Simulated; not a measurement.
Cost and result for the atomization energy of CH6AsCl2In, SMILES `[CH3][In-]([Cl])([Cl])[AsH3+]` (11 atoms, 10 bonds).

```xyz
11

C    -0.9051   -1.9383    0.5226
In    0.5030   -0.7891   -0.5976
Cl    2.7940   -0.7491   -0.0532
Cl    0.1701   -0.2783   -2.8726
As    0.2241    1.9880    0.1185
H    -1.5749   -2.4532   -0.1650
H    -1.4868   -1.2814    1.1691
H    -0.3698   -2.6641    1.1336
H    -0.7090    2.5614    1.1591
H     1.4820    2.6715    0.5862
H    -0.1275    2.9326   -1.0008
```

Charge 0, multiplicity 1. Correlated methods include outer-core shells of As, In, which these sets cover unevenly. Scalar relativity is left out up to krypton. In: def2 effective core potential. Geometry: relaxed with PBE0-D4/def2-TZVP. Program: an electronic-structure code. Hardware: A = 2 threads of a server CPU on a shared host; B = 2 threads of an AMD EPYC 7R13 on a shared host and a share of an NVIDIA H100 80 GB. Times are those of one run each, without the atoms' runs, and a repeat can differ threefold. Electronic energies, without spin–orbit coupling; frozen cores. CCSD(T)/CBS adds CCSD(T) − MP2 in def2-TZVPP to the MP2 limit, and its time is that of the two runs behind it. T1 = 0.011. With those shells the extrapolation isn't a true limit. HSE06 is the plane-wave form, built on full-range PBE exchange.

CCSD(T)/CBS is a level of theory with its own doubt, some kJ/mol a heavy atom from the limit and from the frozen cores, so smaller differences don't rank the functionals.

```csv
level,functions,wall time,atomization (kcal/mol),difference from CCSD(T)/CBS,per bond
LDA (SPW92)/def2-TZVPP [A],297,6.5 s,858.0,97.6,9.8
BLYP-D4/def2-TZVPP [A],297,8.6 s,744.3,-16.1,-1.6
PBE-D4/def2-TZVPP (with forces) [A],297,9.5 s,758.6,-1.8,-0.2
CCSD(T)/def2-SVP [B],138,14 s,705.1,-55.3,-5.5
HSE06-D4/def2-TZVPP [A],297,16 s,752.3,-8.1,-0.8
CAM-B3LYP-D4/def2-TZVPP [A],297,19 s,754.5,-5.9,-0.6
MP2/def2-QZVPP [B],548,19 s,752.6,-7.8,-0.8
r2SCANh-D4/def2-TZVPP [A],297,23 s,754.9,-5.5,-0.6
CCSD(T)/def2-TZVPP [B],297,25 s,739.1,-21.3,-2.1
PBE-QIDH/def2-TZVPP [A],297,25 s,749.6,-10.8,-1.1
B2PLYP/def2-TZVPP [A],297,26 s,741.2,-19.2,-1.9
CCSD(T)/CBS(def2),–,44 s,760.4,0.0,0.0
ωB97M-V/def2-TZVPP (with forces) [A],297,49 s,758.0,-2.4,-0.2
```

Leaving LDA and LC-ωPBE aside and taking each functional with its dispersion term where it has one, the values spread over 25.4 kcal/mol, from BHLYP-D4 to B97M-V. LDA lies +106.5 kcal/mol from PBE without D4, its usual overbinding. From r2SCAN to r2SCAN0 (25 % exact exchange), in def2-TZVPP and without D4, the atomization energy moves by −8.9 kcal/mol: exact exchange takes away binding that semilocal exchange gives to molecules. At CCSD(T), def2-SVP lies −55.3 kcal/mol from the extrapolated value and def2-TZVPP −21.3 kcal/mol: correlation converges slowly with the basis, and small sets miss more of it in the bonded molecule than in its fragments.

Spin–orbit coupling would lower the free In atoms strongly, and the atomization energy with them, by more than many differences here.
